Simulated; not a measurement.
Program: an electronic-structure code. Geometries: PBE0-D4/def2-TZVP. ΔE: electronic, gas phase. CBS: MP2 limit from def2 TZ/QZ plus the TZ coupled-cluster correction, frozen cores. This one scheme is used for every species. DFT in def2-TZVPP. One conformer a species, not always the lowest.

Consider the ligand exchange at the Al–C bond: `C[CH2][Al]([CH3])[Cl]` + `O[SiH3]` → `[CH3][Al]([Cl])[O][SiH3]` + `CC`.

| species | r2SCAN energy (Eh) |
| --- | --- |
| `C[CH2][Al]([CH3])[Cl]` | -821.78383 |
| `O[SiH3]` | -367.13098 |
| `[CH3][Al]([Cl])[O][SiH3]` | -1109.18261 |
| `CC` | -79.80020 |

(1) Work out ΔE.

Largest T1 diagnostic among the species: 0.011.

## Answers

(1) ΔE = (-1109.18261) + (-79.80020) − (-821.78383) − (-367.13098) = -0.06800 Eh = -178.5 kJ/mol. CCSD(T)/CBS gives -177.6 kJ/mol.

At CCSD(T), def2-SVP lies −10.6 kJ/mol from the extrapolated value and def2-TZVPP −1.6 kJ/mol. From BLYP to BHLYP (50 % exact exchange), in def2-TZVPP and without D4, ΔE moves by −11.2 kJ/mol.

Wall-clock times of runs on species here (6 to 13 atoms): PBE0-D4/def2-TZVPP single point (4 runs), 0.65 to 4.2 s each; PBE0-D4/def2-TZVP vibrational analysis (4 runs), 20 s to 3.7 min each. They ran on 2 to 4 threads of AMD EPYC 9R45 (where recorded). Some hosts were shared, and the program was a development build.
